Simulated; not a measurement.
Problem. Neutral moscovium, [Rn] 5f14 6d10 7s2 7p3. All-electron calculation, non-relativistic Kohn-Sham, exchange-only B88, spin-polarised, spherical densities, point nucleus. Program: a radial shooting solver on a logarithmic mesh with Libxc functionals. Every spin shell is full or empty, so the densities are truly spherical. Functionals are evaluated on that one density, not self-consistently. Rank these orbital-free kinetic functionals by their error against the exact value of the orbitals, and give that value: Thomas-Fermi, von Weizsacker, TF + vW, TF + vW/9, TF + vW/5, LC94, APBEK, revAPBEK, Perdew 92, Thakkar, Pearson, LKT, PG1, DePristo-Kress, Ernzerhof.

Solution. Exact: 43584.2 hartree. From best to worst, with 100 (|E| - |E exact|)/|E exact| (equal figures are ties): LC94 +0.04, APBEK +0.05, revAPBEK +0.16, DePristo-Kress -0.21, Ernzerhof -0.45, Perdew 92 -0.62, TF + vW/9 -0.62, Pearson -0.74, Thakkar -0.88, TF + vW/5 +2.16, Thomas-Fermi -4.10, PG1 +10.79, LKT +13.89, TF + vW +27.22, von Weizsacker -68.68.

Cost: the calculation behind this needed 0.75 s (wall time) on one thread (processor not recorded).
